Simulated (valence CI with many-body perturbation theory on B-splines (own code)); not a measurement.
## Energy levels of Th⁸⁵⁺

Computed by configuration interaction combined with many-body perturbation theory (CI+MBPT): three valence electrons over a frozen Dirac-Fock core [He], a basis of 11 s, 11 p, 9 d, 7 f, 5 g, 2 h, 1 i functions for each j, with the one-electron correlation potential Σ1 (screened to all orders), the two-electron term Σ2, the three-electron term Σ3, Breit, model QED; selected single and double excitations, second order for the rest (own B-spline code, finite nucleus).

The last digits are not significant, and no measured levels were compared; by estimate large intervals hold to a few tenths of a per cent, small ones and those within an open d or f shell to about a per cent.

Levels 91 to 105 of 105, with energies above the lowest level, (2s^2 2p1/2) J=1/2. "Leading %" is the weight of the configuration and term that name the level; weights of strongly mixed levels are sums over their largest components and can fall short. In the jj column 3d3/2^4 stands for four electrons in 3d with j = 3/2. Lifetimes count E1, E2, E3, M1 and M2 decay at the calculated energies, and are blank where another channel may lead or the interval is too uncertain; long ones can be off by a factor of two.

| No. | Configuration | Term | J | E (× 10³ cm⁻¹) | Leading % | Leading jj | Lifetime | g |
| --- | --- | --- | --- | --- | --- | --- | --- | --- |
| 91 | 2s2p3d | ²D° | 5/2 | 183070 | 60 | 2s 2p3/2 3d5/2 (96 %) | 194 as | 1.134 |
| 92 | 2s2p3d | ²P° | 3/2 | 183090 | 70 | 2s 2p3/2 3d5/2 (100 %) | 276 as | 1.247 |
| 93 | 2p²3d | ²D | 5/2 | 183150 | 38 | 2p1/2 2p3/2 3d3/2 (100 %) | 204 as | 1.096 |
| 94 | 2p²3d | ²D | 3/2 | 183200 | 47 | 2p1/2 2p3/2 3d3/2 (100 %) | 201 as | 1.081 |
| 95 | 2p²3d | ²P | 1/2 | 183310 | 40 | 2p1/2 2p3/2 3d3/2 (100 %) | 193 as | 1.514 |
| 96 | 2s²4s | ²S | 1/2 | 184870 | 98 | 2s^2 4s (98 %) | 1.94 fs | 1.984 |
| 97 | 2p²3d | ⁴D | 7/2 | 184960 | 47 | 2p1/2 2p3/2 3d5/2 (100 %) | 5.83 fs | 1.283 |
| 98 | 2p²3d | ²G | 9/2 | 185100 | 66 | 2p1/2 2p3/2 3d5/2 (100 %) | 9.88 fs | 1.147 |
| 99 | 2p²3d | ²P | 3/2 | 185150 | 43 | 2p1/2 2p3/2 3d5/2 (100 %) | 366 as | 1.300 |
| 100 | 2p²3d | ²F | 5/2 | 185160 | 44 | 2p1/2 2p3/2 3d5/2 (100 %) | 311 as | 1.102 |
| 101 | 2s²4p | ²P° | 1/2 | 185270 | 98 | 2s^2 4p1/2 (98 %) | 3.45 fs | 0.648 |
| 102 | 2p²3d | ²D | 5/2 | 185310 | 52 | 2p1/2 2p3/2 3d5/2 (100 %) | 186 as | 1.258 |
| 103 | 2p²3d | ²F | 7/2 | 185370 | 72 | 2p1/2 2p3/2 3d5/2 (100 %) | 174 as | 1.114 |
| 104 | 2p²3d | ²D | 3/2 | 185480 | 58 | 2p1/2 2p3/2 3d5/2 (100 %) | 254 as | 0.944 |
| 105 | 2p²3d | ²P | 1/2 | 185530 | 55 | 2p1/2 2p3/2 3d5/2 (100 %) | 247 as | 1.254 |

Time and hardware: the run behind this took 96 s (wall time) on one thread of Arm Neoverse V2. The host was shared with other jobs, which can slow a run.
